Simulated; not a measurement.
`CC(F)[SiH2][SiH3]` + `C#CO` → `C#COC(C)F` + disilane  (substitution at a C–Si bond)

Isolated molecules relaxed with PBE0-D4/def2-TZVP; ΔE leaves out vibrations. CCSD(T)/CBS adds triple-zeta CCSD(T) − MP2 to the extrapolated MP2 energy (def2 sets, frozen cores). This one scheme is used for every species. DFT in def2-TZVPP. Each species was taken in one conformer, which may not be the lowest.

(1) Is it downhill or uphill in electronic energy at CCSD(T)/CBS, and by how much? (Estimate.)

(2) What do these levels give: PBE-D4, r2SCAN-D4, B2PLYP, PBE, HF/def2-TZVPP, HF/def2-QZVPP? (An estimate is asked.)

Largest T1 diagnostic among the species: 0.013.

Results:

(1) The program gave: Uphill: ΔE = +17.7 kJ/mol.

(2) Computed: PBE-D4 18.8, r2SCAN-D4 12.1, B2PLYP 12.2, PBE 16.6, HF/def2-TZVPP -0.8, HF/def2-QZVPP -0.9 kJ/mol.

In def2-TZVPP, CCSD(T) changes the Hartree–Fock value by +12.8 kJ/mol (the triples alone add +0.2 kJ/mol) and MP2 changes it by +15.4 kJ/mol. The D4 term adds +3.6 kJ/mol with B3LYP and +2.1 kJ/mol with PBE0; it sums over pairs of atoms, weighted by their polarisabilities, and B3LYP, whose exchange is more repulsive, gets the larger term.

B3LYP here is the variant with VWN-RPA as its local correlation; programs differ in this.

Wall-clock times of runs on species here (5 to 14 atoms): PBE-D4/def2-TZVPP single point (4 runs), 0.5 to 2.8 s each; CCSD(T)/def2-TZVPP single point (4 runs), 2.7 s to 12 min each. They ran on 2 to 4 threads of Arm Neoverse V2 (where recorded). Some hosts were shared, so the times are rough. The program was a development build.
